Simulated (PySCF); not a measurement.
Distorted geometries of [Ce(C4H4)H2]−

[Ce(C4H4)H2]− (singlet in the valence; each metal's 4f electrons, 1 of them, lie in its core potential, out of spins and levels). PySCF 2.14.0, RKS PBE0, Ce lcecp-1-SVP with ECP47, C def2-SVP, H def2-SVP; non-relativistic Hamiltonian with scalar-relativistic core potentials where named; density fitting; no spin-orbit coupling. Relaxed geometry:

```xyz
11

Ce   -0.1580    0.0000   -0.6595
C     0.7592    0.7052    1.8435
C    -0.6982    0.7457    1.7064
C    -0.6982   -0.7457    1.7064
C     0.7592   -0.7052    1.8435
H     1.5537    1.4576    1.7782
H    -1.4399    1.4447    2.1063
H    -1.4399   -1.4447    2.1063
H     1.5537   -1.4576    1.7782
H     1.9501    0.0000   -1.3986
H    -1.7673    0.0000   -2.3070
```

Order these distorted geometries by energy above the relaxed one, lowest first.
A.
```xyz
11

Ce   -0.2715   -0.0808   -1.0148
C     0.6702    0.5234    1.6709
C    -0.7787    0.7664    1.7398
C    -0.6205   -0.5362    1.8982
C     0.8247   -0.7384    1.6490
H     1.6120    1.6074    1.8010
H    -1.5809    1.3372    2.0826
H    -1.4671   -1.3108    2.5858
H     1.6378   -1.3653    1.7024
H     2.1111   -0.0109   -1.2522
H    -1.7626   -0.1919   -2.3589
```
B.
```xyz
11

Ce   -0.3322    0.1118   -0.8163
C     0.7590    0.6521    1.6176
C    -0.5790    0.7911    1.9099
C    -0.5227   -0.8142    1.6515
C     0.7140   -0.6887    1.7210
H     1.5780    1.5260    1.6973
H    -1.4248    1.4189    2.1103
H    -1.4016   -1.4663    2.1136
H     1.7614   -1.5322    1.9616
H     1.6901    0.0503   -1.3003
H    -1.8679   -0.0488   -2.1626
```
C.
```xyz
11

Ce   -0.2625    0.0020   -0.6031
C     0.9507    0.8103    1.9463
C    -0.6502    0.7908    1.5890
C    -0.6019   -0.6179    1.8199
C     0.5924   -0.5959    1.7858
H     1.5337    1.3532    1.7051
H    -1.4078    1.4005    2.1012
H    -1.5490   -1.3911    1.9708
H     1.4585   -1.5948    1.7306
H     2.1096    0.0354   -1.2660
H    -1.7990   -0.1924   -2.2758
```

B (3.78 eV), A (5.47 eV), C (5.75 eV).

Which forces (eV/Å) act in the one that lies 5.47 eV up?


```
Ce    2.10   0.29   3.91
C     4.71  14.92  -0.29
C     2.18   2.05  -1.73
C    -5.36 -11.56   1.47
C    -2.65  -4.02   0.34
H    -2.25  -3.02  -0.83
H    -0.81   1.55   0.72
H     2.48   1.86  -2.10
H     1.48  -1.85   0.23
H    -0.72  -0.11  -0.42
H    -1.18  -0.11  -1.31
```
Forces carry noise of the integration grid, about 0.01 to 0.03 eV/Å.

An lcecp potential fixes the number of 4f electrons, so in runs with it no electron can move into or out of that shell.

Cost: 3 timed runs behind this (inputs of 11 atoms) took 6.5 to 79 s of wall time each, on 2 threads of Arm Neoverse V1. The hosts were shared with other jobs.
